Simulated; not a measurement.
Question: Coulomb parameter of the 6d shell of the rutherfordium ion Rf+ in the model configuration [Rn] 5f14 6d2 7s1, as a second difference U = [E(n + 0.5) + E(n - 0.5) - 2 E(n)] / (0.5)^2 with all orbitals relaxed. "Bare": the charge of the atom changes with n. "Screened": the 7s shell takes up the change at fixed total charge, which measures U(6d,6d) + U(7s,7s) - 2 U(6d,7s). Calculated with a radial shooting solver on a logarithmic mesh with Libxc functionals: scalar-relativistic Kohn-Sham, PBE, spin-unpolarised, spherical densities, finite nucleus; Fermi nuclear charge, rms radius 5.95 fm (estimated from 0.836 A^(1/3) + 0.57 fm). Estimate both.

Answer: U(bare) = 7.719 eV, U(screened by 7s) = 0.209 eV, against the Slater integral F0(6d,6d) = 9.813 eV with frozen orbitals.

Timing: 5 timed runs behind this needed 0.25 to 0.27 s of wall time each (median 0.25 s), on one thread (processor not recorded).
